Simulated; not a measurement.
Calculated with an electronic-structure code (gas phase, PBE0-D4/def2-TZVP geometries, no zero-point term in ΔE). CCSD(T)/CBS is the MP2 limit (def2-TZVPP, def2-QZVPP) plus CCSD(T) − MP2 in def2-TZVPP, frozen cores. For Ga outer-core shells are correlated without core-valence functions, which leaves a few kJ/mol of doubt a bond. Scalar relativity is left out up to krypton.

Consider the redistribution: `[CH3][Al]([CH3])[GaH2]` + `B[S][ZnH]` → `[ZnH][S][GaH2]` + `[BH2][Al]([CH3])[CH3]`.

```tsv
species	CCSD/def2-SVP energy (Eh)
`[CH3][Al]([CH3])[GaH2]`	-2245.78330
`B[S][ZnH]`	-2201.94017
`[ZnH][S][GaH2]`	-4100.40481
`[BH2][Al]([CH3])[CH3]`	-347.30436
```

(1) Work out ΔE.

Largest T1 diagnostic among the species: 0.017.

## Answers

(1) ΔE = (-4100.40481) + (-347.30436) − (-2245.78330) − (-2201.94017) = 0.01430 Eh = +37.5 kJ/mol. CCSD(T)/CBS gives +32.6 kJ/mol.

From PBE to PBE0 (25 % exact exchange), in def2-TZVPP and without D4, ΔE moves by −5.4 kJ/mol. In def2-TZVPP, CCSD(T) changes the Hartree–Fock value by +17.6 kJ/mol (the triples alone add +2.7 kJ/mol) and MP2 by +17.2 kJ/mol. At CCSD(T), def2-SVP lies +7.7 kJ/mol from the extrapolated value and def2-TZVPP +3.3 kJ/mol.

Wall times of runs on species here (6 to 12 atoms): PBE0-D4/def2-TZVPP single point (4 runs), 1.5 to 3.6 s each; CCSD(T)/def2-TZVPP single point (2 runs), 2.6 to 7.2 min each. They ran on 2 to 4 threads of various AMD EPYC, Arm Neoverse and Intel Xeon processors. The hosts were shared, and the program was a development build.
